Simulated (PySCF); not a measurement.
## Excitation energy of At by level of theory

At [Xe] 4f14 5d10 6s2 6p5 (2P) → At [Xe] 4f14 5d10 6s1 6p5 7s1 (4P), as a difference of total energies. Computed with PySCF 2.14 in aug-cc-pVQZ-DK3 (10s9p7d4f2g, 118 functions), with the spin-free X2C one-electron Hamiltonian (Gaussian nucleus). The calculations carry no spin-orbit coupling.

```tsv
method	excitation energy (eV)
UHF	19.808
B3LYP	19.654
TPSSh	19.601
```

The upper state lies above the first ionisation limit, where it may autoionise and the basis confines it. A Rydberg-like electron needs more diffuse functions than a valence basis has.

The promoted electron is Rydberg-like, and one or two diffuse shells describe it only roughly, which tends to raise the upper state.
